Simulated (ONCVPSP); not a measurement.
## Hardness and transferability of assorted potentials

Generated with ld1.x 7.5 (TM, RRKJ, ultrasoft, PAW), atompaw 4.2 or ONCVPSP 4.0.1. The cutoff is in Ry: for ld1.x and atompaw files where the sum of valence levels is converged to 10 mRy in a Bessel basis, for ONCV files where the hardest occupied wave has 1 mHa per electron of residual kinetic energy. The error is the largest all-electron minus pseudo excitation energy over each file’s own test configurations (ionisations up to +4, promotions, holes and added fractions of an electron), all of which were solved. The labels leave out finer settings (local radius, basis sizes, second energies), which also bear on the numbers. Spin-polarised tests are not counted. The rows are a selection from randomly drawn settings: files with unsolved tests, undetermined cutoffs or missed reference levels are left out.

A true bound ghost makes a file unfit for plane-wave use even where its test errors are small: the radial tests pick states by their node count and pass the ghost by.

```csv
element,potential,cutoff (Ry),largest error (meV),bound ghosts
N,"ONCV, LDA (Perdew-Wang 92), scalar-relativistic, rc 1.15/1.80 (sp), local smoothed, core correction no, reference 2s2 2p3, qcut 7.4/8.9, projectors 2/2",45,+977,none
Rh,"ONCV, PBEsol, scalar-relativistic, rc 1.55/1.80/1.95 (spd), local smoothed, core correction yes, reference 4s2 4p6 4d8 5s1, qcut 9.2/7/9.7, projectors 2/2/2",54,-2.7,none
Cd,"ONCV, PBEsol, fully relativistic, rc 1.65/1.60/1.55 (spd), local smoothed, core correction yes, reference 4s2 4p6 4d10 5s2, qcut 6.6/7.6/8.1, projectors 2/2/1",57,-631,none
La,"ONCV, PBE, scalar-relativistic, rc 2.55/2.30/3.85/3.95 (spdf), local smoothed, core correction no, reference 5s2 5p6 5d1 6s1, qcut 5.4/4.2/4.1/2.5, projectors 3/3/2/2",18,+27,none
Am,"ONCV, PBEsol, scalar-relativistic, rc 2.35/2.20/1.80/1.35 (spdf), local smoothed, core correction yes, reference 5f7 6s2 6p6 7s0.5, qcut 6.5/6.7/5.1/13.1, projectors 3/2/1/2",122,+23,"s, p, d"
No,"ONCV, PBE, scalar-relativistic, rc 1.20/1.85/1.45/0.85 (spdf), local smoothed, core correction yes, reference 5f14 6s2 6p6, qcut 4.5/8.9/6.2/14.8, projectors 2/2/2/2",211,-73,"s, p, d"
```

(1) Fill in the row for Os: ONCV, LDA (Perdew-Wang 92), scalar-relativistic, rc 1.55/1.10/2.55/0.85 (spdf), local f, core correction yes, reference 4f14 5s2 5p6 5d6 6s1, qcut 7/8.6/5/20.8, projectors 3/2/2/0.

(2) Fill in the row for At: ONCV, PBE, fully relativistic, rc 1.35/1.25/1.65 (spd), local smoothed, core correction yes, reference 5s2 5p6 5d10 6s2 6p4.5, qcut 11/11.2/10.7, projectors 2/2/2.

## Answers

(1) cutoff 373 Ry, largest error -8.9 meV, bound ghosts: s, p, d.

(2) cutoff 93 Ry, largest error +3.6 meV, bound ghosts: none.

Cost: 8 timed runs behind this needed 1.8 to 8.8 s of wall time each (median 6.1 s), on one thread (processor not recorded).
